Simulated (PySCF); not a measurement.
## Spinor energies of No⁹²⁺ (nobelium, charge +92)

Start: [Ne]. Calculated with PySCF 2.14 in an uncontracted even-tempered set (16 s from 24 bohr⁻², ratio 2.6; 14 p from 31 bohr⁻², ratio 2.6; 6 d from 32 bohr⁻², ratio 2.8; 3 f from 650 bohr⁻², ratio 2.8): generalised Hartree-Fock with the X2C-1e Hamiltonian and a Gaussian nucleus; spin-orbit coupling (SO) screened by Boettger's factors.

| spinor shell | electrons | ε, screened SO (eV) | weight of nominal j (screened SO) | rms radius, screened SO (bohr) |
| --- | --- | --- | --- | --- |
| 1s1/2 | 2 | -160587.4 | 1.000 | 0.0129 |
| 2s1/2 | 2 | -39218.5 | 1.000 | 0.0518 |
| 2p1/2 | 2 | -38402.6 | 1.000 | 0.0428 |
| 2p3/2 | 4 | -31740.1 | 1.000 | 0.0532 |

```tsv
quantity	screened SO
E (hartree)	-23241.49585
M_J	0
⟨J²⟩	0.000
⟨L²⟩	0.163
⟨S²⟩	0.163
```

Breit and QED terms are absent; they matter most for the inner s and p1/2 levels.

Densities and radii are taken from the X2C orbitals without a picture-change correction, which distorts them close to the nucleus.
